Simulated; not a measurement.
One elementary step

Start structure (ZrH$_{3}$Cl$_{3}$O, singlet), relaxed at PBE0-D4/def2-TZVP:

| atom | x (Å) | y (Å) | z (Å) |
| --- | --- | --- | --- |
| Zr1 | 0.0098 | -0.3065 | -0.9748 |
| O2 | 1.0704 | -0.9823 | 0.4199 |
| Cl3 | 0.5343 | -1.4580 | -2.9375 |
| Cl4 | -2.2499 | -0.6343 | -0.4727 |
| Cl5 | 0.4617 | 1.9675 | -1.2741 |
| H6 | -0.4446 | 1.6145 | 1.9800 |
| H7 | -0.9833 | 1.1164 | 2.1208 |
| H8 | 1.6015 | -1.3172 | 1.1384 |

The step: ZrHCl₃O ([OH][Zr]([Cl])([Cl])[Cl]) + H₂ → ZrHCl₃ ([Cl][ZrH]([Cl])[Cl]) + H₂O (still joined by a long Zr–O bond); bonds formed: Zr1–H7, O2–H6; bonds broken: H6–H7; bonds weakened to dative contacts: Zr1–O2. Computed with an electronic-structure code (basis: def2-TZVPP and def2-QZVPP); correlated methods freeze the cores. Core potentials replace the inner electrons of the atoms past krypton. Extrapolation: Hartree–Fock as exp(−7.88 √X), correlation as X^−2.97. Energies below are by CCSD(T) at an estimated basis limit (MP2 extrapolated from triple and quadruple zeta, plus CCSD(T) − MP2 in triple zeta).

(1) What are the electronic barrier and the energy of the step, from the start structure to the end structure? (An estimate is asked for; the value comes from the calculation.)

No T1 diagnostic of these runs exceeds 0.017.

Answers

(1) Computed: Barrier 35.87 kcal/mol; step energy 23.10 kcal/mol (uphill); reverse barrier, their difference, 12.76 kcal/mol. Barrier and step energy count from the start structure, the reverse barrier from the end structure.

The saddle point: One imaginary mode of 1149i cm⁻¹.
| pair | start (Å) | saddle (Å) | end (Å) |
| --- | --- | --- | --- |
| Zr1–H7 | 3.55 | 2.01 | 1.84 |
| O2–H6 | 3.39 | 1.20 | 0.96 |
| Zr1–O2 | 1.88 | 2.14 | 2.33 |
| H6–H7 | 0.75 | 1.05 | 2.33 |

Zero-point energy (harmonic, PBE0-D4): ZPE is 17.24 kcal/mol at the start and 19.33 kcal/mol at the saddle, so the barrier goes from 35.87 to 37.96 kcal/mol.

Labels in which every atom is bracketed show which atoms are joined, not bond orders.

For scale, one of the runs: CCSD(T)/def2-TZVPP, 255 basis functions, launched by `dft run in.yaml --threads 8 --pin off --events-out ev --progress --plain --max-ram 19148MiB`. The run took 3.3 min on 8 CPU threads of an Arm Neoverse V1 (shared host), with 6 GiB of host memory at its peak.
